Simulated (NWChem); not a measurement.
```tsv
	SMILES	formula	geometry optimised at
A	[SeH]C[SeH]	CH4Se2	PBE0/def2-SVP
B	O(C)BP	CH6BOP	PBE-D3(BJ)/def2-SVP
C	FC1(OC=CO1)F	C3H2F2O2	PBE0/def2-SVP
D	S[Te]S	H2TeS2	PBE-D3(BJ)/def2-SVP
```

Task: Rank by dipole moment, lowest first, as NWChem gives it at Hartree-Fock/def2-SVP; def2 core potentials past Kr. Flexible species stand in one conformer each, which need not be the lowest.

Result: D (0.77 D), A (1.32 D), B (1.71 D), C (3.76 D)
